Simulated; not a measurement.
Consider the ligand exchange at a Ge–C bond: `[GeH3][CH2]Br` + `CN[SiH2]F` → `C[N]([GeH3])[SiH2]F` + `CBr`.

Computed with an electronic-structure code on PBE0-D4/def2-TZVP structures; ΔE is electronic, products minus reactants. CCSD(T)/CBS adds triple-zeta CCSD(T) − MP2 to the extrapolated MP2 energy (def2 sets, frozen cores). DFT in def2-TZVPP. B3LYP here is the variant with VWN-RPA as its local correlation; programs differ in this. HSE06 is defined as in plane-wave codes. For Br, Ge outer-core shells are correlated without core-valence functions, which leaves a few kJ/mol of doubt a bond. Scalar relativity is left out up to krypton. Each species was taken in one conformer, which may not be the lowest.

`[GeH3][CH2]Br`:

```xyz
8

Ge    0.323    0.265   -0.894
C    -0.364   -0.446    0.802
Br   -0.246    0.894    2.203
H     1.791    0.669   -0.707
H    -0.517    1.481   -1.303
H     0.214   -0.834   -1.968
H    -1.413   -0.725    0.725
H     0.212   -1.304    1.141
```

`CN[SiH2]F`:

```xyz
10

C     0.490   -1.111    0.713
N     0.272    0.301    0.475
Si   -0.631    0.956   -0.798
F     0.105    0.937   -2.225
H     1.455   -1.464    0.333
H     0.434   -1.345    1.780
H    -0.291   -1.689    0.213
H     0.905    0.902    0.978
H    -0.892    2.379   -0.488
H    -1.849    0.133   -0.982
```

`C[N]([GeH3])[SiH2]F`:

```xyz
13

C    -0.113   -0.913   -1.226
N    -0.091   -0.108   -0.010
Ge    1.545   -0.024    0.848
Si   -1.420    0.866    0.398
F    -1.479    2.248   -0.417
H     0.284   -1.918   -1.041
H     0.475   -0.463   -2.036
H    -1.138   -1.032   -1.589
H     1.957   -1.464    1.204
H     1.374    0.843    2.099
H     2.596    0.579   -0.103
H    -2.671    0.152    0.046
H    -1.319    1.234    1.828
```

`CBr`:

```xyz
5

C     0.182    0.002    0.034
Br   -1.717   -0.014   -0.323
H     0.503   -1.025    0.185
H     0.350    0.596    0.928
H     0.681    0.442   -0.824
```

| level | ΔE (kJ/mol) | difference from CCSD(T)/CBS |
| --- | --- | --- |
| PBE0-D4 | -23.3 | 2.2 |
| B3LYP-D4 | -27.4 | -1.9 |
| HSE06-D4 | -23.2 | 2.3 |
| B2PLYP | -25.6 | -0.1 |
| HSE06 | -20.1 | 5.4 |
| CCSD(T)/def2-SVP | -33.1 | -7.6 |
| HF/def2-TZVPP | -28.7 | -3.2 |
| HF/CBS(def2) | -29.1 | -3.6 |
| MP2/CBS(def2) | -26.3 | -0.8 |
| CCSD/CBS(def2) | -24.6 | 0.9 |
| CCSD(T)/CBS | -25.5 | 0 |

Question: What do rigid-rotor, harmonic-oscillator terms from PBE0-D4/def2-TZVP frequencies (298.15 K, 1 bar) make of the CCSD(T)/CBS value? (Best estimate.)

Answer: The calculation gave: ΔZPE = -0.8 kJ/mol, ΔH = -25.6 kJ/mol, ΔS = -12 J/(mol·K), ΔG = -22.1 kJ/mol.

Largest T1 diagnostic among the species: 0.012.

The D4 term adds −5.8 kJ/mol with B3LYP and −3.3 kJ/mol with PBE0; it sums over pairs of atoms, weighted by their polarisabilities, and B3LYP, whose exchange is more repulsive, gets the larger term. From BLYP to BHLYP (50 % exact exchange), in def2-TZVPP and without D4, ΔE moves by −4.6 kJ/mol.

CCSD(T)/CBS has its own doubt, a few kJ/mol and more with outer-core shells, so smaller differences from it don't rank the levels.

Wall-clock times of runs on species here (5 to 13 atoms): HSE06-D4/def2-TZVPP single point, 2.1 s on 2 threads; PBE0-D4/def2-TZVPP single point (4 runs), 1.7 to 11 s each on 2 to 4 threads, plus one NVIDIA H100 GPU for one of the runs; B3LYP-D4/def2-TZVPP single point (4 runs), 2.2 to 7 s each on 2 to 4 threads, plus one NVIDIA H100 GPU for one of the runs; CCSD(T)/def2-TZVPP single point (4 runs), 6 to 62 s each on 2 to 4 threads, plus one NVIDIA H100 GPU for 2 of the runs; PBE0-D4/def2-TZVP relaxation (4 runs), 9 to 42 s each on 2 to 4 threads, plus one NVIDIA H100 GPU for one of the runs; PBE0-D4/def2-TZVP vibrational analysis (4 runs), 26 s to 3.2 min each on 2 to 4 threads, plus one NVIDIA H100 GPU for one of the runs. They ran on AMD EPYC 7R13 or Arm Neoverse V2 (where recorded). Some hosts and some GPUs were shared, and the program was a development build.
